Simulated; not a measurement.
Polarisability of neutral berkelium, [Rn] 5f9 7s2, at imaginary frequency. Method: scalar-relativistic Kohn-Sham, PBE, spin-polarised, spherical densities, finite nucleus; open shells are filled with parallel spins first (spin-orbit coupling, left out, can overturn this in heavy ions); Fermi nuclear charge, rms radius 5.82 fm (estimated from 0.836 A^(1/3) + 0.57 fm); computed with a radial shooting solver on a logarithmic mesh with Libxc functionals. Response by self-consistent Sternheimer equations with the Hartree and adiabatic LDA kernel, the relativistic mass of each level held fixed and spin-orbit coupling left out.

w (hartree),alpha1(iw) (bohr^3)
0.00266,132.9
0.0143,131.4
0.0360,123.9
0.0697,105.1
0.118,77.32
0.186,50.68
0.280,31.54
0.413,19.72
0.605,12.67
0.892,8.247
1.35,5.196
2.12,2.994
3.59,1.475
6.94,0.5500
17.5,0.1210

Static values: alpha1 = 133.0 bohr^3 (19.70 angstrom^3; uncoupled 251.3). C6 = 1988, triple-dipole C9 = 185900 atomic units. One-pole (London) frequency 4 C6 / (3 alpha1^2) = 0.150 hartree, against 0.073 for minus the highest occupied eigenvalue. Recommended static value: 125 bohr^3 (Schwerdtfeger and Nagle, 2023 table).

Timing: the run behind this took 2.1 s on one thread (processor not recorded).
